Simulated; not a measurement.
Consider the formal exchange of groups at the Al–C bond: `C[CH]([AlH2])[GeH3]` + `C/C(F)=C\F` → `F/C=[C](\F)[AlH2]` + `C[CH](C)[GeH3]`.

Calculated with an electronic-structure code (gas phase, PBE0-D4/def2-TZVP geometries, no zero-point term in ΔE). CCSD(T)/CBS is the MP2 limit (def2-TZVPP, def2-QZVPP) plus CCSD(T) − MP2 in def2-TZVPP, frozen cores. Double bonds are as drawn, so ΔE can hold a change between cis and trans. DFT in def2-TZVPP. For Ge outer-core shells are correlated without core-valence functions, which leaves a few kJ/mol of doubt a bond. Scalar relativity is left out up to krypton.

**Question.** Is it downhill or uphill in electronic energy at CCSD(T)/CBS, and by how much? (An estimate is asked.)

**Answer.** The calculation gave: Nearly level: ΔE = +0.5 kcal/mol.

**Question.** What do these levels give: PBE-D4, ωB97X-V, PBE, MP2/def2-TZVPP, SCS-MP2/def2-TZVPP, CCSD(T)/def2-TZVPP? (An estimate is asked.)

**Answer.** The calculation gave: PBE-D4 0.9, ωB97X-V 0.8, PBE 0.9, MP2/def2-TZVPP 0.6, SCS-MP2/def2-TZVPP 0.3, CCSD(T)/def2-TZVPP 0.6 kcal/mol.

Largest T1 diagnostic among the species: 0.013.

Wall-clock times of runs on species here (8 to 14 atoms): PBE-D4/def2-TZVPP single point (4 runs), 2.3 to 7 s each; PBE0-D4/def2-TZVP vibrational analysis (3 runs), 1.8 to 12 min each. They ran on 2 to 4 threads of Arm Neoverse V2 (where recorded). Some hosts were shared, so the times are rough. The program was a development build.
